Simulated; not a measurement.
A set of 12 reactions (ligand exchange), with CCSD(T)/CBS values in kJ/mol:

| reaction | ΔE |
| --- | --- |
| `O[SiH2]OBF` + `N[SiH2][SiH3]` → `O[SiH2]N[SiH2][SiH3]` + `OBF` | 26.7 |
| `[AlH2][O]C=S` + `C[SiH2]N` → `C[SiH2][NH][AlH2]` + `OC=S` | 28.3 |
| `C[Si](O)(F)F` + `N[SiH](O)F` → `O[SiH](F)N[Si](O)(F)F` + CH₄ | -72.3 |
| `BS[SiH2][SiH2]C` + H–F → `C[SiH2][SiH2]F` + `BS` | -63.7 |
| `NCBO` + H₂Te → `NCB[TeH]` + H₂O | 77.5 |
| `[CH3][Al]([OH])[SeH]` + `C=N` → `C=[N][Al]([CH3])[SeH]` + H₂O | 64.9 |
| `FB(F)[Si](F)(F)F` + `C=CS` → `C=CS[Si](F)(F)F` + `FBF` | -91.6 |
| `[SiH3][O][In]([SH])[O][SiH3]` + `CC[SiH2]O` → `CC[SiH2]O[SiH3]` + `[OH][In]([SH])[O][SiH3]` | -4.7 |
| `CB(N)P` + H₂S → `CB(N)S` + PH₃ | -51.0 |
| `O=C=N[SiH](F)Cl` + HCl → `F[SiH](Cl)Cl` + `N=C=O` | 2.5 |
| `C[SiH](O)O[Si](C)(O)O` + `O[SiH](O)O` → `C[SiH](O)O[SiH](O)O` + `C[Si](O)(O)O` | -6.4 |
| `CN[SiH3]` + `O[Si](O)(O)F` → `O[Si](O)(F)O[SiH3]` + CH₃NH₂ | -60.8 |

Calculated with an electronic-structure code (gas phase, PBE0-D4/def2-TZVP geometries, no zero-point term in ΔE). CCSD(T)/CBS is the MP2 limit (def2-TZVPP, def2-QZVPP) plus CCSD(T) − MP2 in def2-TZVPP, frozen cores. This one scheme is used for every species. DFT in def2-TZVPP. B3LYP here is the variant with VWN-RPA as its local correlation; programs differ in this. def2 core potentials past Kr. For In, Se, Te outer-core shells are correlated without core-valence functions, which leaves a few kJ/mol of doubt a bond. Scalar relativity is left out up to krypton. Each species was taken in one conformer, which may not be the lowest.

Problem. Give the mean, mean absolute and largest difference (level minus CCSD(T)/CBS, kJ/mol) for: PBE-D4, r2SCAN-D4, B3LYP-D4, ωB97M-V, B2PLYP, r2SCAN, PBE0, B3LYP, MP2/def2-TZVPP, SCS-MP2/def2-TZVPP, CCSD/def2-TZVPP, CCSD(T)/def2-TZVPP, HF/def2-QZVPP, CCSD/CBS(def2). (Best estimate.)

Solution. The calculation gave: 
```json
{"level": "PBE-D4", "mean": "1.1", "mean absolute": "6.4", "largest": "14.0"}
{"level": "r2SCAN-D4", "mean": "-0.2", "mean absolute": "3.3", "largest": "10.7"}
{"level": "B3LYP-D4", "mean": "0.6", "mean absolute": "3.7", "largest": "14.5"}
{"level": "ωB97M-V", "mean": "0.7", "mean absolute": "3.3", "largest": "18.0"}
{"level": "B2PLYP", "mean": "1.3", "mean absolute": "4.8", "largest": "-15.6"}
{"level": "r2SCAN", "mean": "0.1", "mean absolute": "3.9", "largest": "11.6"}
{"level": "PBE0", "mean": "1.9", "mean absolute": "4.3", "largest": "11.5"}
{"level": "B3LYP", "mean": "2.4", "mean absolute": "7.6", "largest": "-23.8"}
{"level": "MP2/def2-TZVPP", "mean": "-0.3", "mean absolute": "1.9", "largest": "-6.0"}
{"level": "SCS-MP2/def2-TZVPP", "mean": "0.3", "mean absolute": "3.0", "largest": "-7.9"}
{"level": "CCSD/def2-TZVPP", "mean": "1.3", "mean absolute": "3.6", "largest": "10.9"}
{"level": "CCSD(T)/def2-TZVPP", "mean": "0.9", "mean absolute": "2.3", "largest": "8.3"}
{"level": "HF/def2-QZVPP", "mean": "1.3", "mean absolute": "11.7", "largest": "-37.0"}
{"level": "CCSD/CBS(def2)", "mean": "0.4", "mean absolute": "1.7", "largest": "-5.8"}
```

The largest T1 diagnostic in the set is 0.018, for `N=C=O` (customary mark 0.02).

CCSD(T)/CBS is a level of theory with its own doubt, and the functionals carry their triple-zeta basis error, so these figures describe this set and don't rank the functionals.

Wall times of runs on species here (2 to 18 atoms): PBE-D4/def2-TZVPP single point (47 runs), 0.2 to 8.5 s each on 2 to 4 threads, plus one NVIDIA H100 GPU for 7 of the runs; r2SCAN-D4/def2-TZVPP single point (47 runs), 0.45 to 12 s each on 2 to 4 threads, plus one NVIDIA H100 GPU for 7 of the runs; B97M-V/def2-TZVPP single point (36 runs), 0.45 to 15 s each on 2 to 4 threads, plus one NVIDIA H100 GPU for one of the runs; CCSD(T)/def2-TZVPP single point (47 runs), 0.25 s to 7.6 min each on 2 to 4 threads, plus one NVIDIA H100 GPU for 10 of the runs; MP2/def2-QZVPP single point (30 runs), 4.1 to 43 s each on 2 to 4 threads, plus one NVIDIA H100 GPU for 7 of the runs; PBE0-D4/def2-TZVP vibrational analysis (34 runs), 0.8 s to 3.5 min each on 2 to 4 threads. They ran on various AMD EPYC, Arm Neoverse and Intel Xeon processors (where recorded). Some hosts and some GPUs were shared, and the program was a development build.
